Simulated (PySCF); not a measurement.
Isomers of C5H4O3, one GFN2-xTB conformer each. Single-point energies are computed at PBE0/pcSseg-1 (PySCF, gas phase, no added dispersion term), electronic only.

Problem. Rank them by PBE0/pcSseg-1 energy, lowest first (kcal/mol).
A. `[CH2:1]=[CH:2][c:3]1[cH:4][o:5][c:6](=[O:7])[o:8]1` with C1–C2–C3–C4 180°
B. `[CH:1]#[C:2][C:3](=[O:4])[O:5][C:6]([CH3:7])=[O:8]` with C2–C3–O5–C6 180°, C3–O5–C6–C7 180°
C. `[CH:1]#[C:2][CH2:3][C:4](=[O:5])[O:6][CH:7]=[O:8]` with C2–C3–C4–O5 -107°, C3–C4–O6–C7 -169°, C4–O6–C7–O8 5°

Solution. A (0.0), B (25.8), C (29.3).

GFN2-xTB itself gives, in the same order: 0.0, 40.0, 44.3. Both levels put the same isomer lowest; measured from each level's own lowest isomer, the values differ by up to 15.0 kcal/mol (C#CCC(=O)OC=O: 44.3 against 29.3).

Problem. Which frontier levels, dipoles and rotational constants go with these structures?

Solution. 
| SMILES | HOMO (eV, PBE0/pcSseg-1) | LUMO (eV) | dipole (D) | A, B, C (MHz) |
| --- | --- | --- | --- | --- |
| C=Cc1coc(=O)o1 | -6.97 | -1.45 | 4.87 | 5390, 1566, 1213 |
| C#CC(=O)OC(C)=O | -8.18 | -1.97 | 4.55 | 4643, 1328, 1040 |
| C#CCC(=O)OC=O | -7.98 | -1.33 | 3.79 | 4067, 1333, 1165 |

Time and hardware: 3 timed runs behind this (PBE0/pcSseg-1 NMR shielding; inputs of 12 atoms) needed 8.3 to 16 s of wall time each, on one thread of various AMD EPYC and Intel Xeon processors. The hosts were shared with other jobs.
